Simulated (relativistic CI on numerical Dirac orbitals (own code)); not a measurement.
**Og: q coefficients and field-shift factors**

Computed by Dirac-Coulomb-Breit CI, orbitals from a KLI potential per configuration, valence Slater integrals scaled by 0.85, P86 correlation energy added to each configuration, derivatives by finite differences, QED left out (own radial code, finite nucleus).

Configurations in the expansion (outside the closed core [Rn] 5f14 6d10 7s2): 7p6, 7p5 7d, 7p5 8s, 7p5 8d, 7p5 8p, 7p5 6f, 7p5 7f. Double excitations out of closed p, d and f shells are left out; levels of such configurations are missing from the list, as are those of other unlisted configurations, and high levels can miss mixing partners.

With x = (α/α₀)² − 1 an excitation energy changes as ω = ω₀ + qx; K = 2q/ω₀ is the relative enhancement. Terms are leading LS components, so labels can repeat. The field-shift factor is F = δν/δ⟨r²⟩ for the transition from the lowest level.

Lowest level 7p6 1S_0.

| Level | ω₀ (cm⁻¹) | q (cm⁻¹) | K | F (GHz/fm²) |
| --- | --- | --- | --- | --- |
| 7p5 8s 3P°_2 | 33037.0 | -54670 | -3.31 | 549 |
| 7p5 8s 1P°_1 | 36697.8 | -46060 | -2.51 | 455 |
| 7p5 8p 3P_1 | 48817.5 | -32690 | -1.34 | 243 |
| 7p5 8p 3D_2 | 49311.6 | -32130 | -1.3 | 241 |
| 7p5 8p 3D_3 | 51919.5 | -26290 | -1.01 | 216 |
| 7p5 8p 1P_1 | 52091.7 | -26720 | -1.03 | 218 |
| 7p5 8p 3P_2 | 52672.0 | -26250 | -0.997 | 216 |
| 7p5 7d 3P°_0 | 53273.5 | -23410 | -0.879 | 218 |
| 7p5 8p 1S_0 | 53769.3 | -25500 | -0.949 | 210 |
| 7p5 7d 3F°_4 | 53936.2 | -25090 | -0.93 | 224 |
| 7p5 7d 3P°_1 | 54047.8 | -24070 | -0.891 | 218 |
| 7p5 7d 3P°_2 | 54533.9 | -25290 | -0.927 | 224 |
| 7p5 7d 3F°_3 | 55201.6 | -24670 | -0.894 | 220 |

For a near-neutral ion this model can misplace configurations by up to about 10,000 cm⁻¹ (more where the count of f electrons changes) and terms by 10 to 25 % of their spread. Rates follow the energies as ν³ (E1, M1) or ν⁵ (E2), so they and the lifetimes can be off by large factors. The fine structure of a lone outer electron comes out too small, for d and f at times inverted, and misplaced configurations move strength between like terms.
